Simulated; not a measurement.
**Match the barriers**

Saddle point of CH₇Cl₂FSi₂, closed shell (CH₆Cl₂Si₂ ([CH3][Si]([SiH3])([Cl])[Cl]) + HF → CH₃Cl₂FSi ([CH3][Si]([F])([Cl])[Cl]) + SiH₄; bonds formed: Si1–F7, Si2–H6; bonds broken: Si1–Si2, H6–F7), PBE0-D4/def2-TZVP structure:

```xyz
13
angstrom
Si -0.6690 0.2884 -0.1442
Si 0.6760 -1.7828 0.7486
Cl -0.8799 -1.0758 -1.7549
Cl -2.5939 0.3664 0.5314
C 0.0228 1.7532 -1.0315
H 0.3028 -0.1134 1.2727
F -0.0144 1.0111 1.5392
H 1.3690 -1.8326 2.0712
H -0.4115 -2.7815 0.7292
H 1.6777 -1.9485 -0.3257
H 1.0862 1.5885 -1.2279
H -0.4835 1.8781 -1.9897
H -0.0824 2.6489 -0.4182
```

Basis: def2-TZVPP, with def2-QZVPP for the basis limit; cores frozen in the correlated methods. B3LYP uses VWN-RPA correlation. Extrapolation: Hartree–Fock as exp(−7.88 √X), correlation as X^−2.97. Four methods, as single points on the PBE0-D4 structures, gave these electronic barriers from the start structure: 1.525, 1.693, 1.944, 2.556 eV.

(1) The methods were, in alphabetical order, B3LYP-D4, BHLYP-D4, BLYP-D4, HF. Which gave which? (A judgement: the text doesn't fix the answer.)

T1 diagnostic: at most 0.013.

Results:

(1) The calculation gives: BLYP-D4 1.525; B3LYP-D4 1.693; BHLYP-D4 1.944; HF 2.556 eV. For comparison, CCSD(T) at an estimated basis limit (MP2 extrapolated from triple and quadruple zeta, plus CCSD(T) − MP2 in triple zeta) gives 1.754 eV.

Labels in which every atom is bracketed show which atoms are joined, not bond orders.

For scale, one of the runs: CCSD(T)/def2-TZVPP, 328 basis functions, launched by `dft run in.yaml --threads 4 --pin off --events-out ev --progress --plain --max-ram 66560MiB --backend cuda --devices 0, --max-vram 37GiB`. The run took 9.5 s on 4 CPU threads of an AMD EPYC 7R13 and a share of one NVIDIA H100 (shared host), with 0.84 GiB of host memory at its peak.
